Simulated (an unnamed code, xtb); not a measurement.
One start relaxed at several levels (xtb for GFN2-xTB, else the unnamed code in def2-TZVP; correlated levels with the program's default frozen cores; the unnamed code runs restricted): C2H7NSi, drawn as C[C][SiH2]N.

```xyz
11

Si     0.7066     0.9172    -0.1910
C      1.0821    -0.8026     0.4545
C     -0.1715    -1.4904     0.9688
N     -0.3885     0.8142    -1.6023
H      0.0723     1.7159     0.8685
H      1.9632     1.5625    -0.5989
H      0.1025    -2.4900     1.3636
H     -0.9045    -1.6224     0.1456
H     -0.6286    -0.8963     1.7882
H     -0.5156     1.7891    -1.9546
H     -1.3180     0.5029    -1.2425
```
Charge 0, spin multiplicity 1.

MP2 started from a stationary point reached with PBE/def2-TZVP. Bonds are judged by distance (1.2 times the sum of covalent radii, 1.32 for bridging hydrogen, 1.5 where pieces are held stiffly; atoms across a flat four-ring of two O, N, S or halogen bridges, and doubly bridged s-block atoms, are not joined).

| level | first stationary point | lowering from it (kcal/mol) | final structure | point group | C–C bonds (Å) | C–Si bonds (Å) | N–Si bonds (Å) | lowest mode (cm⁻¹) | rough cost (core-s, shared machine) |
|---|---|---|---|---|---|---|---|---|---|
| GFN2-xTB | minimum | 0.0 | same bonds | C1 | 1.452 | 1.864 | 1.725 | 68 | - |
| PBE | minimum | 0.0 | same bonds | C1 | 1.440 | 1.841 | 1.741 | 45 | 300 |
| PBE0 | minimum | 0.0 | same bonds | C1 | 1.432 | 1.852 | 1.723 | 83 | 400 |
| MP2 | minimum | 0.0 | ___ | ___ | ___ | ___ | ___ | ___ | 900 (from a pre-relaxed start) |

Question: Estimate the withheld MP2 entries.

Answer: 
- MP2, final structure: C=C[SiH2]N
- MP2, point group: Cs
- MP2, C–C bonds (Å): 1.340
- MP2, C–Si bonds (Å): 1.869
- MP2, N–Si bonds (Å): 1.721
- MP2, lowest mode (cm⁻¹): 106

GFN2-xTB: Another start of this set ends 64.0 kcal/mol lower at this level (C=C[SiH2]N; C1).
GFN2-xTB, PBE, PBE0: The multiplicity was held at 1; other spin states were not compared, and one may lie lower.
PBE: Another start of this set ends 73.4 kcal/mol lower at this level (C=C[SiH2]N; C1).
PBE0: Another start of this set ends 74.6 kcal/mol lower at this level (C=C[SiH2]N; C1).
